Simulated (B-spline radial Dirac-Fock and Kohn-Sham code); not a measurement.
# What relativity does to the binding energies of Pu⁵¹⁺

System: the Pu⁵¹⁺ ion in the configuration [Kr] 4d7.

Both columns are ΔSCF binding energies of the configuration average from a B-spline atomic structure program: non-relativistic Hartree-Fock with a point nucleus, and Dirac-Fock with a finite nucleus and the Coulomb interaction alone, averaged over the two j levels with weights 2j+1.

| shell | Hartree-Fock (eV) | Dirac-Fock (eV) | shift (eV) | shift (%) |
| --- | --- | --- | --- | --- |
| 1s | 108240.6 | 125194.0 | +16953.41 | +15.66 |
| 2s | 21121.3 | 25839.0 | +4717.72 | +22.34 |
| 2p | 20507.0 | 22153.1 | +1646.16 | +8.03 |
| 3s | 7243.2 | 8509.8 | +1266.60 | +17.49 |
| 3p | 6950.2 | 7453.7 | +503.54 | +7.24 |
| 4s | 3393.1 | 3824.2 | +431.12 | +12.71 |
| 4p | 3251.9 | 3432.6 | +180.74 | +5.56 |
| 4d | 3008.3 | 3024.1 | +15.86 | +0.53 |

Relativity binds 1s, 2s, 2p, 3s, 3p, 4s, 4p, 4d more strongly, among those listed most of all 2s in relative terms.

Values without a named source are computed, but for edge energies of neutral atoms, which are taken from tables.
